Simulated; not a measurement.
An input meant for InCl2(CCH) (C2HCl2In) (charge 0, singlet; atoms displaced at random, 0.03 Å in each coordinate).

```yaml
crystal:
  periodic: [false, false, false]
  atoms:
    - {symbol: In, position_ang: [0.610374, 1.087480, 0.039944]}
    - {symbol: Cl, position_ang: [2.905816, 1.178870, -0.004179]}
    - {symbol: Cl, position_ang: [-0.482658, 3.087388, -0.021952]}
    - {symbol: C, position_ang: [-0.403620, -0.750871, -0.032841]}
    - {symbol: C, position_ang: [-1.065967, -1.789212, -0.015984]}
    - {symbol: H, position_ang: [-1.626903, -2.735835, 0.040635]}
basis:
  gaussian: {orbitals: x2c-TZVPPall}
magnetization: {spin_polarized: true, initial_magnetization: 10}
hamiltonian: {xc: {name: PBE0}, dispersion: d3bj}
scf: {omitted_lower_state_checks: [starts]}
output: {forces: true}
```

```sh
$ dft run in.yaml --threads 4 --pin off --events-out ev --progress --plain --max-ram 3916MiB
```

Output, abridged:

```
Functional definition: PBE0
  name "PBE0"
  cite "Adamo & Barone, J. Chem. Phys. 110, 6158 (1999) doi:10.1063/1.478522"
  cite "Perdew, Burke & Ernzerhof, Phys. Rev. Lett. 77, 3865 (1996) doi:10.1103/PhysRevLett.77.3865"
  parent pbe
  parameter a = 0.25
  parameter kappa = 0.804
  parameter beta = 0.06672455060314922
  exchange = (1 - a)*pbe_x(kappa = kappa, mu = beta*pi^2/3) + a*exact_x
  correlation = pbe_c(beta = beta)
these checks for a lower state are left out or cut short: starts
1709 factors; their error is unknown
mean field evaluation 1: about -187108.8163 eV, gradient 9.2e1 eV
mean field evaluation 2: about -186353.3951 eV, gradient 2.4e2 eV
mean field evaluation 4: about -187162.2273 eV, gradient 5.9e1 eV
mean field evaluation 8: about -187195.0508 eV, gradient 1.4e1 eV
mean field evaluation 16: about -187197.0162 eV, gradient 1.7e-1 eV
mean field evaluation 32: about -187197.4887 eV, gradient 4.9e-2 eV
mean field -187197.53595919 eV, -6879.3825594531 hartree, gradient 9.4e-6 eV, S^2 30.021992; 0 other end points of the search recorded, 0 dependent functions left out
the calculation of the forces begins
reference -187197.53599577 eV, -6879.3825607974 hartree; 53, 43 occupied and 167, 177 virtual orbitals, 1709 factors
Total energy: -187197.68261706 eV, -6879.3879490303 hartree
Relativity: scalar
Atom 0 at     0.610374     1.087480     0.039944 Å, force    -0.827050    -1.134911     0.506439 eV/Å
Atom 1 at     2.905816     1.178870    -0.004179 Å, force     5.601656     0.442972    -0.116135 eV/Å
Atom 2 at    -0.482658     3.087388    -0.021952 Å, force    -2.489766     5.235486    -0.158734 eV/Å
Atom 3 at    -0.403620    -0.750871    -0.032841 Å, force     9.461873    13.317318    -0.459137 eV/Å
Atom 4 at    -1.065967    -1.789212    -0.015984 Å, force   -12.654313   -19.038498     0.112793 eV/Å
Atom 5 at    -1.626903    -2.735835     0.040635 Å, force     0.907601     1.177634     0.114775 eV/Å
Dipole moment:     0.241898     0.205625    -0.055475 e Å
Checks for a lower state left out: starts
```

Question: Something in this input is off. What?

Answer: The spin is set far too high (10 unpaired electrons typed, 0 in the singlet as meant). Self-consistency was reached. The result belongs to that input, not to the species as meant.

Run time: the run behind this (6 atoms in its input) took 44 s (wall time) on 4 threads of Arm Neoverse V2. The host was shared, and the program was a development build.
